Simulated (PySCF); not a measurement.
# Correlation energy of U⁷⁷⁺ (uranium, charge +77)

[Ne] 3s2 3p3, high-spin 4S determinant. All numbers are calculated (PySCF 2.14, no relativity, point nucleus, in an even-tempered Gaussian basis (16 s from 27 bohr⁻², ratio 2.5; 10 p from 36 bohr⁻², ratio 2.5; 4 d from 130 bohr⁻², ratio 2.7; 4 f from 200 bohr⁻², ratio 2.7)). Frozen: 1s2; 13 electrons correlated; the 17 highest virtual orbitals of each spin left out.

| level | correlation energy (mhartree) |
| --- | --- |
| CCSD | -553.46 |
| (T) | -0.56 |
| CCSD(T) | -554.02 |

Diagnostics: T1 = 0.00010, D1 = 0.0003, largest double amplitude 0.019.

A non-relativistic calculation at this Z misses sizeable relativistic shifts. Spin-orbit coupling is strong in this species (close to jj coupling), so the high-spin LS determinant is a model state, not a physical level.

Cost of the coupled-cluster step: of the order of 30 core-seconds, for 13 correlated electrons.

Iterations:

```
CC2 = 0
CCSD nocc = (np.int64(8), np.int64(5)), nmo = (76, 76)
frozen orbitals [[0, 77, 78, 79, 80, 81, 82, 83, 84, 85, 86, 87, 88, 89, 90, 91, 92, 93], [0, 77, 78, 79, 80, 81, 82, 83, 84, 85, 86, 87, 88, 89, 90, 91, 92, 93]]
max_cycle = 100
direct = 0
conv_tol = 1e-08
conv_tol_normt = 1e-06
diis_space = 8
diis_start_cycle = 0
Init t2, MP2 energy = -0.534005650856478
Init E_corr(UCCSD) = -0.534005650856509
cycle = 1  E_corr(UCCSD) = -0.55000376708623  dE = -0.0159981162  norm(t1,t2) = 0.00724202
cycle = 2  E_corr(UCCSD) = -0.552824437125898  dE = -0.00282067004  norm(t1,t2) = 0.00138022
cycle = 3  E_corr(UCCSD) = -0.553465553070965  dE = -0.000641115945  norm(t1,t2) = 0.000271814
cycle = 4  E_corr(UCCSD) = -0.553462618716037  dE = 2.93435493e-06  norm(t1,t2) = 5.22474e-06
cycle = 5  E_corr(UCCSD) = -0.553462623040806  dE = -4.32476877e-09  norm(t1,t2) = 1.49533e-08
UCCSD converged
E(UCCSD) = -18030.65696196966  E_corr = -0.5534626230408057
UCCSD(T) correction = -0.000563816588653479
```

At this charge a non-relativistic calculation is a model, useful for the Z dependence of the correlation energy.

Spin-orbit coupling is strong in this species, so the high-spin LS determinant is a model state.
